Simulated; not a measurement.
H$_{4}$F$_{2}$Ga$_{2}$, singlet, geometry from GFN2-xTB (such geometries of metal compounds can be far from the true shape); R2SCAN/STO-3G.

The input:
Input:
```yaml
crystal:
  periodic: [false, false, false]
  atoms:
    - {symbol: Ga, position_ang: [1.56446201, 0.01320108, 0.00068489]}
    - {symbol: Ga, position_ang: [-1.56446201, -0.01320108, -0.00068489]}
    - {symbol: F, position_ang: [-0.01047728, 1.24119614, 0.00902794]}
    - {symbol: H, position_ang: [2.15845771, 0.00795785, 1.41089961]}
    - {symbol: H, position_ang: [2.15951905, 0.02847765, -1.40900930]}
    - {symbol: F, position_ang: [0.01047728, -1.24119614, -0.00902794]}
    - {symbol: H, position_ang: [-2.15951905, -0.02847765, 1.40900930]}
    - {symbol: H, position_ang: [-2.15845771, -0.00795785, -1.41089961]}
basis:
  gaussian:
    orbitals: STO-3G
hamiltonian:
  xc: r2scan
```

**Question.** Predict the main parts of the log of this run.

**Answer.** 
```
Functional definition: r2SCAN
565 factors; integrals over basis functions are off by at most 6.6e-5 eV
mean field evaluation 1: about -107849.4719 eV, gradient 4.6e2 eV
mean field evaluation 2: about -108524.3875 eV, gradient 2.3e2 eV
mean field evaluation 4: about -108848.9851 eV, gradient 1.8e2 eV
mean field evaluation 8: about -108894.2966 eV, gradient 1.1e2 eV
mean field evaluation 16: about -108949.6141 eV, gradient 1.8e-1 eV
mean field evaluation 32: about -108942.7641 eV, gradient 1.3e-4 eV
mean field evaluation 64: about -108942.8042 eV, gradient 8.3e-1 eV
mean field evaluation 96: about -108934.6457 eV, gradient 4.6e1 eV
mean field -108949.61355639 eV, -4003.8244494970 hartree, gradient 7.8e-6 eV, S^2 0.000000; 8 other end points of the search recorded, 0 dependent functions left out
reference -108949.61356344 eV, -4003.8244497559 hartree; 42, 42 occupied and 8, 8 virtual orbitals, 565 factors
Total energy: -108949.61356344 eV, -4003.8244497559 hartree
```
